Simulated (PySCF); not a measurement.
# MP2, SCS-MP2 and SOS-MP2 from spin components

System: HS, charge -1, singlet, geometry from GFN2-xTB. Level: MP2/pcseg-1 in PySCF. Sums are taken with unrounded values, so a last digit can differ.

The PySCF input:
```python
from pyscf import gto, scf, mp

mol = gto.Mole()
mol.atom = '''
    S    -0.000000   -0.000000   -0.078636
    H     0.000000    0.000000    1.258176
'''
mol.basis = 'pcseg-1'
mol.charge = -1
mol.spin = 0
mol.verbose = 4
mol.build()

mf = scf.RHF(mol)
mf.kernel()

pt = mp.MP2(mf)
pt.kernel()
print('E(MP2) = %.10f' % pt.e_tot)
mf.analyze()
```

It gave an SCF energy of -398.093245 Eh, a same-spin correlation energy of -0.033091 Eh and an opposite-spin one of -0.104596 Eh.

Question: Work out the MP2, SCS-MP2 (6/5 and 1/3) and SOS-MP2 (1.3 and 0) correlation and total energies.

Answer: MP2: -0.104596 + (-0.033091) = -0.137687 Eh, total -398.230932 Eh, as the program printed. SCS-MP2: 1.2 × (-0.104596) + (-0.033091)/3 = -0.136546 Eh, total -398.229791 Eh. SOS-MP2: 1.3 × (-0.104596) = -0.135975 Eh, total -398.229221 Eh. Opposite spins carry 76 % of the MP2 correlation; same-spin pairs are already kept apart by exchange.
